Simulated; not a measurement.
Bk III, configuration [Rn] 5f8 7p1 (not the ground configuration). Calculated with a radial shooting solver on a logarithmic mesh with Libxc functionals: Dirac Kohn-Sham, PBEsol, spin-unpolarised, spherical densities, point nucleus; open shells fill j = l - 1/2 first.

Normalised radial functions P(r) = r R(r) (large component), r in bohr:

r	5d5/2	5f7/2
0.0007132	0.0000	0.0000
0.00099	0.0000	0.0000
0.001363	0.0000	0.0000
0.001878	0.0001	0.0000
0.002606	0.0003	0.0000
0.003589	0.0007	0.0000
0.004943	0.0018	0.0000
0.006862	0.0044	0.0000
0.00945	0.0104	0.0001
0.01301	0.0235	0.0004
0.01792	0.0513	0.0013
0.02488	0.1072	0.0041
0.03426	0.2027	0.0117
0.04718	0.3413	0.0314
0.06549	0.4864	0.0783
0.09019	0.5129	0.1690
0.1242	0.2666	0.3109
0.1724	-0.2786	0.4636
0.2375	-0.7190	0.4952
0.327	-0.5052	0.2685
0.4539	0.4178	-0.2311
0.6251	1.2085	-0.7435
0.8609	1.2041	-0.9814
1.195	0.6532	-0.8725
1.646	0.2083	-0.5916
2.266	0.0360	-0.3144
3.146	0.0027	-0.1238
4.333	0.0001	-0.0351
5.967	0.0000	-0.0058
8.283	0.0000	-0.0004
11.41	0.0000	0.0000

5d5/2: eigenvalue -137.16 eV, 2 radial nodes at r = 0.148, 0.398 bohr, <r> = 0.801 bohr, 90 % of the charge inside 1.16 bohr. 5f7/2: eigenvalue -23.070 eV, 1 radial node at r = 0.396 bohr, <r> = 1.19 bohr, 90 % of the charge inside 1.90 bohr.

Timing: the run behind this took 0.26 s of wall time on one thread (processor not recorded).
